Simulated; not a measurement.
The strontium ion Sr3+, configuration [Ar] 3d9 4s2 4p5 5p1 (not the ground configuration). All-electron calculation, scalar-relativistic Kohn-Sham, BLYP, spin-unpolarised, spherical densities, finite nucleus; Fermi nuclear charge, rms radius 4.224 fm. Program: a radial shooting solver on a logarithmic mesh with Libxc functionals.

X-ray form factor f0, the Fourier transform of the density (f0(0) = 35):

sin(theta)/lambda (1/angstrom),f0 (electrons)
0.05,34.423
0.1,32.962
0.15,31.116
0.2,29.192
0.25,27.287
0.3,25.448
0.4,22.166
0.5,19.525
0.6,17.360
0.8,13.743
1,10.816
1.25,8.274
1.5,6.789
2,5.322

Cost: the calculation behind this took 0.14 s (wall time) on one thread (processor not recorded).
